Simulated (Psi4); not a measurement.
The aim was a calculation of CBrF₂, charge +1, singlet, at a GFN2-xTB geometry (a state made from the parent by changing its charge) with M06-2X/def2-SVP in Psi4.

Input for Psi4:
```
memory 2 GB

molecule {
1 1
F    -1.55699791   -1.01206517    0.07374414
C    -0.85015423    0.02709998    0.00640006
F    -1.49079797    1.10534875   -0.09839782
Br    0.92945966   -0.02863292
}

set {
  basis def2-svp
}

energy('m06-2x')
print_variables()
```

What the program printed (banner, timings and long lists left out):

```
Traceback (most recent call last):
  File "psi4", line 375, in <module>
  File "<string>", line 15, in <module>
  File "site-packages/psi4/driver/molutil.py", line 285, in geometry
  File "site-packages/qcelemental/molparse/from_string.py", line 263, in from_string
  File "site-packages/qcelemental/molparse/from_string.py", line 237, in from_string
  File "site-packages/qcelemental/molparse/from_string.py", line 218, in parse_as_psi4_ish

qcelemental.exceptions.MoleculeFormatError: Unprocessable Molecule remnants under [psi4, xyz, xyz+, psi4+]:
Br    0.92945966   -0.02863292

Printing out the relevant lines from the Psithon --> Python processed input file:
    from psi4.driver.wrapper_database import database, db, DB_RGT, DB_RXN
    from psi4.driver.wrapper_autofrag import auto_fragments
    psi4_io = core.IOManager.shared_object()
    core.set_memory_bytes(2000000000)

--> geometry("""
    1 1
    F    -1.55699791   -1.01206517    0.07374414
    C    -0.85015423    0.02709998    0.00640006
    F    -1.49079797    1.10534875   -0.09839782
    Br    0.92945966   -0.02863292

!------------------------------------------------------------------!
!                                                                  !
!  Unprocessable Molecule remnants under [psi4, xyz, xyz+, psi4+]: !
! Br    0.92945966   -0.02863292                                   !
!                                                                  !
!------------------------------------------------------------------!
```

Why isn't this the intended calculation, and what should change?

The z coordinate of atom 4 was lost. The program stops before any SCF cycle: `qcelemental.exceptions.MoleculeFormatError: Unprocessable Molecule remnants under [psi4, xyz, xyz+, psi4+]:`. Mend: give three coordinates.
```diff
-Br    0.92945966   -0.02863292
+Br    0.92945966   -0.02863292    0.00524237
 }
```
The mended run converges to -2811.02541 Eh.
